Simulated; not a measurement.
Reactions of `FCC(F)(F)F`.

Program: an electronic-structure code. Geometries: PBE0-D4/def2-TZVP. ΔE: electronic, gas phase. CCSD(T)/CBS adds triple-zeta CCSD(T) − MP2 to the extrapolated MP2 energy (def2 sets, frozen cores). This one scheme is used for every species, atoms too. Functionals use def2-TZVPP. Open shells (•) are unrestricted, without spin–orbit coupling. Spin–orbit coupling would lower the free atoms: a little for C, F. def2 core potentials past Kr. For Br, Te, Ti outer-core shells are correlated without core-valence functions, so the limit isn't a true one: a few kJ/mol of doubt a bond, and 10 to 20 or more in all where bonds break to atoms. Scalar relativity is left out up to krypton. Each species was taken in one conformer, which may not be the lowest.

| reaction | CCSD(T)/CBS(def2) (kJ/mol) |
| --- | --- |
| `FCC(F)(F)F` + `C=CCO` → `C=CCOCF` + `FC(F)F` | 11 |
| `FCC(F)(F)F` + CH₃OH → `OCC(F)(F)F` + `CF` | -14 |
| `FCC(F)(F)F` → `[CH2]C(F)(F)F`• + F• | ? |
| `FCC(F)(F)F` → `F[C](F)F`• + `[CH2]F`• | 431 |
| `FCC(F)(F)F` + HBr → `FC(F)(F)CBr` + H–F | -37 |
| `FCC(F)(F)F` → 2 C• + 4 F• + 2 H• | 3183 |
| `FCC(F)(F)F` → `FC(F)(F)F` + `[CH2]` (triplet) | 391 |
| `FCC(F)(F)F` + `[OH][Ti]([F])([F])[F]` → `FC(F)(F)C[O][Ti]([F])([F])[F]` + H–F | ? |
| `FCC(F)(F)F` → `FCF` + `F[C]F` | 274 |
| `FCC(F)(F)F` + `OB(O)[TeH]` → `OB(O)[Te]C(F)(F)F` + `CF` | ? |

(1) Fill in the missing values. (Best estimate.)

Largest T1 diagnostic: 0.023, for `[OH][Ti]([F])([F])[F]`.

Answers

(1) The program gave: `FCC(F)(F)F` → `[CH2]C(F)(F)F`• + F•: +480.2 kJ/mol; `FCC(F)(F)F` + `[OH][Ti]([F])([F])[F]` → `FC(F)(F)C[O][Ti]([F])([F])[F]` + H–F: -21.1 kJ/mol; `FCC(F)(F)F` + `OB(O)[TeH]` → `OB(O)[Te]C(F)(F)F` + `CF`: +21.4 kJ/mol.

Wall-clock times of runs on species here (2 to 13 atoms): PBE0-D4/def2-TZVPP single point (21 runs), 0.15 to 8 s each on 2 to 4 threads, plus one NVIDIA H100 GPU for 2 of the runs; PBE0-D4/def2-TZVP vibrational analysis (19 runs), 1.2 s to 3 min each on 2 to 4 threads, plus one NVIDIA H100 GPU for one of the runs. They ran on various AMD EPYC, Arm Neoverse and Intel Xeon processors (where recorded). Some hosts and some GPUs were shared with other jobs. The program was a development build.
